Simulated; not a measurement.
Q: Species: Pu LXXVII. Configuration: [Ar]. All-electron calculation, Dirac Kohn-Sham, relativistic LDA (MacDonald-Vosko exchange, VWN5 correlation), spin-unpolarised, spherical densities, finite nucleus; Fermi nuclear charge, rms radius 5.8948 fm. Program: a radial shooting solver on a logarithmic mesh with Libxc functionals. Some entries of the table are withheld. Estimate them.

| orbital | occ. | eigenvalue (eV) | <1/r> (bohr^-1) |
|---|---|---|---|
| 1s1/2 | 2 | (1) | 126.5 |
| 2s1/2 | 2 | -29338.80 | 32.41 |
| 2p1/2 | 2 | (2) | 32.32 |
| 2p3/2 | 4 | (3) | 23.48 |
| 3s1/2 | 2 | -11546.43 | 12.59 |
| 3p1/2 | 2 | (4) | 12.50 |
| 3p3/2 | 4 | (5) | 10.07 |

A: 
(1) 1s1/2 eigenvalue (eV): -127633.9
(2) 2p1/2 eigenvalue (eV): -28637.64
(3) 2p3/2 eigenvalue (eV): -24383.02
(4) 3p1/2 eigenvalue (eV): -11281.41
(5) 3p3/2 eigenvalue (eV): -10142.82

Timing: the run behind this took 0.05 s of wall time on one thread (processor not recorded).
